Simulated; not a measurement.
Polarisability of neutral berkelium, [Rn] 5f9 7s2, at imaginary frequency. Calculated with a radial shooting solver on a logarithmic mesh with Libxc functionals: scalar-relativistic Kohn-Sham, LB94 model potential, spin-unpolarised, spherical densities, finite nucleus; Fermi nuclear charge, rms radius 5.82 fm (estimated from 0.836 A^(1/3) + 0.57 fm). Response by self-consistent Sternheimer equations with the Hartree and adiabatic LDA kernel, the relativistic mass of each level held fixed and spin-orbit coupling left out.

w (hartree)  alpha1(iw) (bohr^3)
0.00266                    90.97
0.0143                     90.35
0.0360                     87.05
0.0697                     78.01
0.118                      62.37
0.186                      44.30
0.280                      29.14
0.413                      18.76
0.605                      12.23
0.892                      8.032
1.35                       5.102
2.12                       2.961
3.59                       1.466
6.94                      0.5483
17.5                      0.1208

Static values: alpha1 = 91.00 bohr^3 (13.48 angstrom^3; uncoupled 167.2). C6 = 1204, triple-dipole C9 = 76240 atomic units. One-pole (London) frequency 4 C6 / (3 alpha1^2) = 0.194 hartree, against 0.270 for minus the highest occupied eigenvalue. Recommended static value: 125 bohr^3 (Schwerdtfeger and Nagle, 2023 table).

Beside tabulated values, note that spin-unpolarised runs miss the spin-polarisation part of the exchange energy of open shells.

Cost: the run behind this took 1.1 s on one thread (processor not recorded).
